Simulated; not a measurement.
Reactions of `[Cl][Ge]([Cl])([Cl])[SeH]`.

Calculated with an electronic-structure code (gas phase, PBE0-D4/def2-TZVP geometries, no zero-point term in ΔE). CCSD(T)/CBS adds triple-zeta CCSD(T) − MP2 to the extrapolated MP2 energy (def2 sets, frozen cores). This one scheme is used for every species. DFT in def2-TZVPP. For Ga, Ge, Se outer-core shells are correlated without core-valence functions, which leaves a few kJ/mol of doubt a bond. Scalar relativity is left out up to krypton. One conformer a species, not always the lowest.

| reaction | CCSD(T)/CBS(def2) (kcal/mol) |
| --- | --- |
| `[Cl][Ge]([Cl])([Cl])[SeH]` + `[F][AlH2]` → `[F][AlH][SeH]` + `[Cl][GeH]([Cl])[Cl]` | -16.2 |
| `[Cl][Ge]([Cl])([Cl])[SeH]` + `[Cl][GeH3]` → `[Cl][GeH2][SeH]` + `[Cl][GeH]([Cl])[Cl]` | 0.6 |
| `[Cl][Ge]([Cl])([Cl])[SeH]` + `[NH2][GaH2]` → `[NH2][GaH][SeH]` + `[Cl][GeH]([Cl])[Cl]` | ? |
| `[Cl][Ge]([Cl])([Cl])[SeH]` + `[F][GeH2][F]` → `[F][GeH]([F])[SeH]` + `[Cl][GeH]([Cl])[Cl]` | -0.3 |
| `[Cl][Ge]([Cl])([Cl])[SeH]` + `CNC` → `CNC[SeH]` + `[Cl][GeH]([Cl])[Cl]` | 24.3 |
| `[Cl][Ge]([Cl])([Cl])[SeH]` + `C1=NCO1` → `[SeH]C1=NCO1` + `[Cl][GeH]([Cl])[Cl]` | ? |

Fill in the missing values. (An estimate is asked.)

Computed: `[Cl][Ge]([Cl])([Cl])[SeH]` + `[NH2][GaH2]` → `[NH2][GaH][SeH]` + `[Cl][GeH]([Cl])[Cl]`: -12.1 kcal/mol; `[Cl][Ge]([Cl])([Cl])[SeH]` + `C1=NCO1` → `[SeH]C1=NCO1` + `[Cl][GeH]([Cl])[Cl]`: +22.0 kcal/mol.

Largest T1 diagnostic: 0.015, for `C1=NCO1`.

Wall-clock times of runs on species here (4 to 11 atoms): PBE0-D4/def2-TZVPP single point (14 runs), 0.3 to 7 s each; PBE0-D4/def2-TZVP vibrational analysis (12 runs), 3 s to 2.8 min each. They ran on 2 to 4 threads of various AMD EPYC, Arm Neoverse and Intel Xeon processors (where recorded). Some hosts were shared, and the program was a development build.
